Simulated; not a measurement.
Reactions of ClH3SeSn, SMILES `[Cl][SnH2][SeH]`.

Gas-phase electronic energies from the program, PBE0-D4/def2-TZVP geometries. CCSD(T)/CBS is the MP2 limit (def2-TZVPP, def2-QZVPP) plus CCSD(T) − MP2 in def2-TZVPP, frozen cores. This one scheme is used for every species. DFT in def2-TZVPP. B3LYP here is the variant with VWN-RPA as its local correlation; programs differ in this. def2 core potentials past Kr. For Ge, I, Se, Sn, Ti outer-core shells are correlated without core-valence functions, which leaves a few kJ/mol of doubt a bond. Scalar relativity is left out up to krypton. Each species was taken in one conformer, which may not be the lowest.

```tsv
reaction	B3LYP-D4 (kJ/mol)	PBE-D4 (kJ/mol)	r2SCAN-D4 (kJ/mol)	CCSD(T)/CBS(def2) (kJ/mol)
`[Cl][SnH2][SeH]` + H₂S → `[SH][SnH2][Cl]` + H₂Se	18	16	16	20
`[Cl][SnH2][SeH]` + `[F][Ti]([F])([F])[I]` → `[Cl][SnH2][I]` + `[F][Ti]([F])([F])[SeH]`	10	12	12	8
`[Cl][SnH2][SeH]` + `O=[CH][GeH2][SiH3]` → `[SiH3][SnH2][Cl]` + `O=[CH][GeH2][SeH]`	8	9	10	12
`[Cl][SnH2][SeH]` + `O[SiH]1CN1` → `O[Si]1([SeH])CN1` + `[Cl][SnH3]`	23	19	20	26
`[Cl][SnH2][SeH]` + `OBCF` → `[SeH][SnH3]` + `OBC(F)Cl`	140	130	136	143
`[Cl][SnH2][SeH]` + `C#C` → `C#C[SeH]` + `[Cl][SnH3]`	121	115	120	130
`[Cl][SnH2][SeH]` + `S[CH2][ZnH]` → `[SH][SnH2][SeH]` + `Cl[CH2][ZnH]`	44	41	45	44
`[Cl][SnH2][SeH]` + `[Cl][GeH2][Cl]` → `[Cl][GeH]([Cl])[SeH]` + `[Cl][SnH3]`	20	18	20	26
`[Cl][SnH2][SeH]` + `N=C=O` → `O=C=[N][SnH2][Cl]` + H₂Se	35	44	38	33
`[Cl][SnH2][SeH]` + `ClB(Cl)[SeH]` → `[SeH][SnH2][SeH]` + `ClB(Cl)Cl`	0	0	1	2
```

Largest T1 diagnostic: 0.023, for `[F][Ti]([F])([F])[SeH]`.

Wall times of runs on species here (3 to 10 atoms): PBE-D4/def2-TZVPP single point (28 runs), 0.2 to 4.1 s each; r2SCAN-D4/def2-TZVPP single point (28 runs), 0.45 to 7 s each; MP2/def2-QZVPP single point (21 runs), 4.4 to 29 s each; PBE0-D4/def2-TZVP vibrational analysis (25 runs), 2.9 s to 2.5 min each. They ran on 2 to 4 threads of various AMD EPYC and Arm Neoverse processors (where recorded). Some hosts were shared with other jobs. The program was a development build.
